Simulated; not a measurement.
The numbers below are computed, except where a source is named.
Ionisation of No2+, [Rn] 5f14, to No3+, [Rn] 5f13, under several functionals. Scalar-relativistic Kohn-Sham, spin-polarised, spherical densities, finite nucleus; open shells are filled with parallel spins first (spin-orbit coupling, left out, can overturn this in heavy ions); a radial shooting solver on a logarithmic mesh with Libxc functionals.

functional                          E(No2+) (hartree)  Exc (hartree)  IE (eV)  -e(HOMO) (eV)  <r> HOMO (bohr)  IE error (eV)
revPBE                                    -36541.6188      -571.9579   28.508         20.870            1.047         +2.708
XLYP                                      -36543.9517      -574.1852   28.424         20.821            1.050         +2.624
exchange-only B88                         -36536.7163      -566.9314   27.213         19.658            1.051         +1.413
B86b exchange with PBE correlation        -36543.0221      -573.3178   28.596         20.962            1.047         +2.796
exchange-only r2SCAN                      -36538.7997      -564.6667   27.141         19.585            1.046         +1.341
SOGGA                                     -36531.7637      -562.1728   28.504         20.865            1.047         +2.704
PBEsol                                    -36532.5721      -562.9852   28.609         20.969            1.047         +2.809
r2SCAN                                    -36545.3890      -571.3513   28.588         20.958            1.043         +2.788

NIST Atomic Spectra Database: 25.8 eV (semi-empirical). Closest: exchange-only r2SCAN. The Delta-SCF values span 1.47 eV, the total energies 13.63 hartree. The highest occupied level is 5f. Open shells are spherical and high-spin; term and fine-structure splittings are not resolved. Spin-orbit splitting is averaged out at the scalar-relativistic level.

Run times: 16 timed runs behind this took 0.32 to 0.38 s of wall time each (median 0.36 s), on one thread (processor not recorded).
